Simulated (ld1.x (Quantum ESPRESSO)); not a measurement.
**Pseudopotential generation for Ho (Z = 67): TM, LDA (PZ), scalar-relativistic.**

Ho (Z = 67), norm-conserving Troullier–Martins (Kleinman–Bylander form), made with ld1.x (Quantum ESPRESSO) 7.5 (LDA (PZ), scalar-relativistic). Core [Kr] 4d10 5s2, reference 4f11 5p6 5d0 6s1 6p0 (charge +1). Waves: 6s (bound): rc 2.55 bohr; 5p (bound): rc 2.55 bohr; 5d (bound, empty): rc 2.00 bohr; 4f (bound): rc 0.70 bohr. Local part: all-electron potential smoothed inside 2.15 bohr (lloc = -1). Core correction: Bessel-smoothed model core inside 0.60 bohr.

(1) Does this generation succeed?

## Answers

(1) No. ld1.x (Quantum ESPRESSO) 7.5 stopped with "run_pseudo: Errors in PS-KS equation": the pseudo-atom solver did not find the valence states with the expected number of nodes, which is the usual sign of a ghost state.

Time and hardware: the calculation behind this lasted 0.53 s of wall time on one thread (processor not recorded).
